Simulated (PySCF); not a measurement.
Geometries of 2 isomers of C4H4FNSe, from PBE0-D3(BJ)/def2-SVP geometry optimisation, gas phase (PySCF). One conformer each, no zero-point energy, no frequencies.

Question: Which isomer lies lower at this level?
A.
```xyz
11
angstrom
C     -1.543   -0.561    0.163
C     -0.173   -0.060   -0.144
N      0.934   -0.794    0.203
C      2.055   -0.249   -0.114
Se     1.931    1.415   -0.981
C      0.098    1.124   -0.769
F     -0.797    1.995   -1.196
H     -2.309    0.134   -0.205
H     -1.674   -0.686    1.249
H     -1.705   -1.545   -0.303
H      3.032   -0.695    0.089
```
B.
```xyz
11
angstrom
N      2.332    1.853    0.089
C      1.720    0.872    0.018
C      0.921   -0.347   -0.082
F      1.648   -1.305   -0.706
C     -0.480   -0.144   -0.672
C     -1.295   -0.055    0.621
Se     0.159   -0.866    1.681
H     -0.571    0.710   -1.360
H     -0.714   -1.067   -1.221
H     -1.483    0.973    0.957
H     -2.229   -0.629    0.636
```

Answer: A. That is `Cc1nc[se]c1F`, 18.3 kcal/mol below the other.

```csv
SMILES,atoms numbered as above,E (Eh),relative (kcal/mol),relative (kJ/mol),dipole (D)
Cc1nc[se]c1F,[CH3:1][c:2]1[n:3][cH:4][se:5][c:6]1[F:7],-2709.81755,0.0,0.0,0.74
N#C[C@]1(F)CC[Se]1,[N:1]#[C:2][C@:3]1([F:4])[CH2:5][CH2:6][Se:7]1,-2709.78843,18.3,76.5,3.94
```

As drawn, the lower has an aromatic ring, which the higher lacks; the higher has a four-membered ring and a C≡N group, which the lower lacks.

Timing: of two timed runs behind this (PBE0-D3(BJ)/def2-SVP geometry optimisation; inputs of 11 atoms), the shorter needed 98 s of wall time and the longer 2 min, on one thread (processor not recorded).
